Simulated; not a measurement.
C2H3ClFSi, SMILES `C=C[Si](F)Cl` radical, charge 0, multiplicity 2.

**Question.** Give a relaxed structure at PBE0-D4/def2-TZVP. (Estimate.)

**Answer.** Computed: 
Z-matrix (Å, degrees):
```
C
C 1 1.331
H 1 1.086 2 121.8
H 1 1.086 2 121.7 3 -179.3
Si 2 1.846 1 123.7 3 -4.1
H 2 1.089 1 119.4 3 -179.3
Cl 5 2.052 2 110.7 1 20.4
F 5 1.599 2 109.1 1 139.6
```

Wall times of runs on this molecule (8 atoms): PBE0-D4/def2-TZVP relaxation, 40 s; PBE0-D4/def2-TZVP vibrational analysis, 80 s. They ran on 4 threads of Intel Xeon Platinum 8488C. The hosts were shared, and the program was a development build.
